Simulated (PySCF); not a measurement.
## CmP: frontier orbitals

MN15 at R = 2.365 Å; basis Cm ANO-RCC-VDZP, P ANO-RCC-VDZP; spin-free X2C with a Gaussian nucleus; PySCF 2.14. State: octet, about 7.1 electrons in the 5f shell (Mulliken). Only the outer orbitals are listed, counted within each symmetry.

| spin | orbital | occ. | ε (eV) | on Cm (%) | main shells (%) |
| --- | --- | --- | --- | --- | --- |
| α | 21σ | 1 | -5.99 | 65 | 59 Cm s, 31 P p |
| α | 12π | 1 | -5.56 | 42 | 57 P p, 38 Cm d |
| α | 12π | 1 | -5.56 | 42 | 57 P p, 38 Cm d |
| α | 22σ | 0 | -2.40 | 69 | 39 Cm d, 29 P p, 28 Cm s |
| α | 6δ | 0 | -0.83 | 99 | 99 Cm d |
| α | 6δ | 0 | -0.83 | 99 | 99 Cm d |
| β | 20σ | 1 | -6.15 | 40 | 57 P p, 29 Cm s |
| β | 11π | 1 | -5.80 | 27 | 72 P p, 18 Cm d |
| β | 11π | 1 | -5.80 | 27 | 72 P p, 18 Cm d |
| β | 21σ | 0 | -2.30 | 86 | 60 Cm s, 16 Cm d, 14 P p |
| β | 2φ | 0 | -0.23 | 100 | 100 Cm f |
| β | 2φ | 0 | -0.23 | 100 | 100 Cm f |

Q: Which are the highest filled and the lowest empty level, where do they sit, and how wide is the gap?

A: Highest filled α 12π at -5.56 eV (in %: 57 P p, 38 Cm d); lowest empty α 22σ at -2.40 eV (in %: 39 Cm d, 29 P p, 28 Cm s); the gap at MN15 is 3.16 eV.

```
bond order (Mayer)                              : 2.95
⟨S²⟩                                            : 15.892
charge on Cm (Mulliken, basis-dependent)        : 0.39
charge on Cm (Löwdin, basis-dependent)          : 0.13
dipole moment (positive dipole means Cm(−)P(+)) : -5.77 D
```

Spin–orbit coupling is left out, which matters for elements this heavy, above all for dissociation energies. The state is the lowest single determinant that the PBE0 search found; with open d or f shells the true ground state can be another one.
